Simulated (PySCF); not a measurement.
C4H7O (SMILES [CH]1CCOC1), doublet, geometry from GFN2-xTB.

Input for PySCF:
```python
from pyscf import gto, scf, dft

mol = gto.M(
    atom='''
C     0.39615140   -1.17435019   -0.08488802
C     1.24097810   -0.03210821    0.32662047
C     0.19419249    1.08466725    0.46820673
O    -0.88767801    0.72850739   -0.37076340
C    -0.95889722   -0.68402581   -0.41439081
H     0.71474834   -2.19101429   -0.17726762
H     1.78917659   -0.20931134    1.25589251
H     1.98423700    0.21871540   -0.44345930
H     0.54855254    2.06541774    0.14884975
H    -0.14825554    1.15023996    1.51220609
H    -1.30758986   -0.97637199   -1.41435287
H    -1.71399345   -1.05083300    0.31094843
''',
    basis='sto-3g',
    spin=1,
    verbose=5,
)

mf = dft.UKS(mol)
mf.xc = 'lda,vwn'
mf.kernel()
```

Problem. Estimate the dipole moment that SVWN5/STO-3G in PySCF returns for this input.

Solution. 1.23 D

Problem. Estimate the number of basis functions that SVWN5/STO-3G returns for this input.

Solution. 32

Problem. Give the <S^2> at the level SVWN5/STO-3G.

Solution. 0.753

Problem. Give the Mulliken (on the basis functions themselves) charges in atom order at the level SVWN5/STO-3G.

Solution. C1 -0.09, C2 -0.20, C3 -0.09, O4 -0.19, C5 -0.11, H6 0.09, H7 0.10, H8 0.10, H9 0.10, H10 0.09, H11 0.10, H12 0.09

Problem. Predict the total energy from SVWN5/STO-3G.

Solution. -226.8347 Eh

Problem. Estimate the nuclear repulsion energy that SVWN5/STO-3G returns for this input.

Solution. 182.3724 Eh

These values belong to the state on which the SCF converged, which isn't shown to be the lowest.
